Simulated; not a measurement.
Isomers of C3H7OSb, relaxed with PBE0-D4/def2-TZVP; electronic energies, one conformer each and not always the lowest. Functionals use def2-TZVPP; CBS adds triple-zeta CCSD(T) − MP2 to the MP2 limit of def2-TZVPP and def2-QZVPP.

Elements past krypton have def2 core potentials. Outer-core shells of Sb are correlated without core-valence functions. Spin–orbit coupling is left out.

Problem. Order them by energy at frozen-core CCSD(T)/CBS, lowest first. (Best estimate.)
A. `[CH3][Sb]1[CH2]O[CH2]1`
B. `C[CH]1C[O][SbH]1`
C. `C[C@H]1O[C@@H]1[SbH2]`
D. `[CH3][SbH][C](C)=O`

Solution. D (0.0 kcal/mol), B (3.7 kcal/mol), A (19.8 kcal/mol), C (30.7 kcal/mol).

Problem. How do B2PLYP, r2SCAN-D4, B3LYP-D4, PBE0-D4 place them (kcal/mol, against `[CH3][SbH][C](C)=O`)? (Best estimate.)

Solution. The calculation gave: 
```csv
isomer,B2PLYP,r2SCAN-D4,B3LYP-D4,PBE0-D4
`[CH3][Sb]1[CH2]O[CH2]1`,23.6,23.7,24.5,20.8
`C[C@H]1O[C@@H]1[SbH2]`,32.0,30.6,32.7,28.0
`C[CH]1C[O][SbH]1`,7.4,7.3,8.6,5.0
```

B3LYP here is the variant with VWN-RPA as its local correlation; programs differ in this.

Wall times of runs on species here (12 atoms): PBE0-D4/def2-TZVPP single point (4 runs), 2.1 to 5.5 s each; CCSD(T)/def2-TZVPP single point (4 runs), 1.7 to 7.9 min each. They ran on 4 threads of various Arm Neoverse and Intel Xeon processors. The hosts were shared, and the program was a development build.
